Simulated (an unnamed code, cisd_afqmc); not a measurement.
System: C₂H₆O₂, charge 0, singlet. C2H6O2 (SMILES OCCO).
B3LYP-D3(BJ)/def2-TZVP minimum from the unnamed code:
```
C
H 1 1.0953
H 1 1.0969 2 108.93
O 1 1.4298 2 110.67 3 122.26
H 4 0.9616 1 109.39 2 -46.71
C 1 1.5126 2 109.53 3 -120.32
H 6 1.0911 1 109.77 2 60.26
H 6 1.0977 7 108.19 1 -118.97
O 6 1.4174 7 107.02 8 -119.62
H 9 0.9653 6 106.58 7 -171.43
```
Charge 0, spin multiplicity 1.

Atomisation energy term by term, kcal/mol (programs: unnamed code, cisd_afqmc). Open shells are spin-unrestricted; no spin-orbit coupling. Cores are frozen in correlated methods. Rows without X2C or -DK are non-relativistic. AFQMC/CISD: phaseless, guided by CISD from CCSD amplitudes; bars are statistical, one sigma. Outlying blocks are dropped, and bars are widened where a walk drifts. Over all cases where full CI ran beside it in this data, AFQMC minus full CI had a median of +0.1 mEh and passed +0.4 mEh in a tenth of the cases. CBS(X,Y): correlation extrapolated as X^-3, Hartree-Fock from the larger set. A bracket is a step between two methods taken in the basis named. '+ core + X2C': CCSD(T) terms for core correlation (cc-pwCVTZ) and scalar relativity (cc-pVTZ-DK). For partners of very few electrons the exact lower level stands in for a higher one.

```csv
term,basis,kcal/mol
Hartree-Fock,cc-pVQZ,642.46
CCSD correlation,"CBS(cc-pVTZ,cc-pVQZ)",251.03
(T),"CBS(cc-pVTZ,cc-pVQZ)",15.24
CCSDT(Q) - CCSD(T),cc-pVDZ,0.78
core correlation,cc-pwCVTZ,2.89
scalar relativity,"X2C, cc-pVTZ-DK",-0.92
sum: De,,911.5
```

The step beyond CCSD(T) by other levels: AFQMC/CISD in cc-pVTZ 0.25 ± 0.27 kcal/mol.
